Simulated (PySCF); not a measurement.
This PySCF input asks for the NMR shieldings of `C([SiH2]/C=C(\[SiH2]C)Br)Cl`, C4H10BrClSi2; the geometry comes from GFN2-xTB.

```python
import basis_set_exchange as bse
import numpy as np
from pyscf import gto, dft
from pyscf.prop import nmr

atoms = """
C    -2.879111   -0.595450   -0.745820
Si   -1.422031   -0.811253    0.447075
C    -0.718319    0.921955    0.770599
Br   -1.967442    1.972514    1.822783
C     0.417432    1.491100    0.395171
Si    1.772332    0.690051   -0.641500
C     2.723714   -0.527113    0.489668
Cl    3.926042   -1.412691   -0.487963
H    -3.645231    0.048421   -0.321417
H    -2.556564   -0.151304   -1.684534
H    -3.340657   -1.551729   -0.972448
H    -1.861126   -1.332261    1.745911
H    -0.361111   -1.643404   -0.126597
H     0.606754    2.519358    0.684925
H     2.701768    1.737093   -1.073596
H     1.238886   -0.046950   -1.787745
H     3.278539   -0.026980    1.280649
H     2.077366   -1.275041    0.943901
"""
names = dict.fromkeys(["C", "Si", "Br", "Cl", "H"], "pcSseg-1")
basis = {el: gto.basis.parse(bse.get_basis(n, elements=[el], fmt="nwchem")) for el, n in names.items()}
mol = gto.M(atom=atoms, basis=basis, charge=0, verbose=0)
mf = dft.RKS(mol, xc="PBE0")
mf.grids.level = 2
mf.grids.alignment = dft.numint.BLKSIZE   # the property module wants whole blocks of grid points
mf.conv_tol = 1e-9
mf.kernel()

calc = nmr.RKS(mf)   # GIAO
C = mf.mo_coeff
Co = C[:, mf.mo_occ > 0]
resp = mf.gen_response(singlet=True, hermi=2)
def vind(x):   # induced exchange potential for any number of trial vectors
    d = np.einsum("pi,xij,qj->xpq", C, 2 * x.reshape(-1, C.shape[1], Co.shape[1]), Co, optimize=True)
    return np.einsum("xpq,pi,qj->xij", resp(d - d.transpose(0, 2, 1)), C, Co, optimize=True).ravel()
mo1, _ = nmr.rhf.solve_mo1(calc, with_cphf=vind)
sigma = calc.kernel(mo1)
for i, s in enumerate(sigma):   # ppm
    print("%2d %-2s %9.2f" % (i, mol.atom_pure_symbol(i), np.trace(s) / 3))
```

Task: Give the expected output.

Result: 
```
 0 C     192.98
 1 Si    393.27
 2 C      17.42
 3 Br   1772.91
 4 C      39.24
 5 Si    401.00
 6 C     156.24
 7 Cl    927.97
 8 H      30.85
 9 H      31.36
10 H      31.55
11 H      27.27
12 H      26.96
13 H      24.51
14 H      27.34
15 H      27.24
16 H      28.57
17 H      28.65
```

These numbers come from an equivalent density-fitted implementation of the same equations, which agrees with the script to about 0.01 ppm for H and up to a few tenths of a ppm for heavy atoms, so last digits may differ.

Relativistic effects, spin–orbit coupling among them, are left out; they matter for Br and for the light atoms bonded to it.

Size and cost of the density-fitted run: 231 basis functions, 44 s wall time on 1 thread of an Arm Neoverse V2, shared host; peak memory 1 GiB.
